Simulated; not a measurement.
Kinetic energies: the exact non-interacting value of the Kohn-Sham orbitals and orbital-free approximations, in hartree. Species: Tc [Kr] 4d5 5s2; Li [He] 2s1; Ac3+ [Rn]; Zn [Ar] 3d10 4s2. Calculated with a radial shooting solver on a logarithmic mesh with Libxc functionals: non-relativistic Kohn-Sham, exchange-only PBE, spin-polarised, spherical densities, point nucleus. Every spin shell is full or empty, so the densities are truly spherical. Functionals are evaluated on that one density, not self-consistently.

functional	Tc	Li	Ac3+	Zn
exact	4204.26	7.41138	23719.5	1777.78
Thomas-Fermi	3971.7	6.6442	22665	1664.8
TF + vW/9	4175.9	7.4453	23565	1762.3
TF + vW/5	4339.2	8.0861	24285	1840.2
LC94	4207.6	7.4296	23729	1775.8
APBEK	4210.3	7.4264	23734	1777.4
revAPBEK	4218.4	7.4902	23765	1781.7
Thakkar	4183.0	7.4496	23531	1767.9
Pearson	4164.0	7.1027	23532	1754.8
LKT	5060.2	11.672	27349	2192.6
PG1	4878.4	11.113	26546	2106.2

Cost: 4 timed runs behind this took 0.07 to 0.25 s of wall time each, on one thread (processor not recorded).
